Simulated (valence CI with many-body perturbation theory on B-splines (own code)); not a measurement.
**E1 line list for Mt45+**

Calculated by relativistic CI+MBPT: four valence electrons over a frozen Dirac-Fock core [Kr] 4d10 4f14, radial functions for each j: 11 s, 11 p, 10 d, 8 f, 5 g, 2 h, with the one-electron correlation potential Σ1, the two-electron term Σ2, the three-electron term Σ3, Breit, model QED; selected CI, second order for the rest, scaled by the run's own slope (own B-spline code, finite nucleus).

The last digits are not significant, and no measured levels were compared; by estimate large intervals hold to a few tenths of a per cent, small ones and those within an open d or f shell to about a per cent. The list stops below the first excitations out of the core. The start configuration was taken from a lighter ion of the sequence.

Lines 1 to 5 of 5 in falling wavelength, among levels below 351.70 eV, chosen from the strongest by gf and those to the six lowest levels. Wavelengths and rates use the calculated energies. Electric multipoles are in the length gauge, E1 and E2 with the static RPA response of the core. Weak lines are less certain than strong ones. Lines between different terms over intervals too small for the method are left out, as are lines whose strength nearly cancels.

Levels are named by their leading jj configuration (3d3/2^4 stands for four electrons in 3d with j = 3/2), which in mixed levels can hold well under half, so a name can repeat and another be missing.

```tsv
λ vac (Å)	Upper	Lower	A (s⁻¹)	S (a.u.)
121.7	(5s 5p1/2^2 5p3/2) J=2	(5s^2 5p1/2 5p3/2) J=2	2.19e+10	9.73e-02
117.9	(5s 5p1/2^2 5p3/2) J=2	(5s^2 5p1/2 5p3/2) J=1	2.34e+10	9.45e-02
109.5	(5s 5p1/2^2 5p3/2) J=1	(5s^2 5p1/2 5p3/2) J=2	6.36e+10	1.24e-01
106.4	(5s 5p1/2^2 5p3/2) J=1	(5s^2 5p1/2 5p3/2) J=1	1.75e+10	3.12e-02
36.78	(5s 5p1/2^2 5p3/2) J=1	(5s^2 5p1/2^2) J=0	2.11e+12	1.56e-01
```

Timing: the calculation behind this took 52 s on one thread of AMD EPYC 9R45 (Zen 5). The host was shared, so the time is rough.
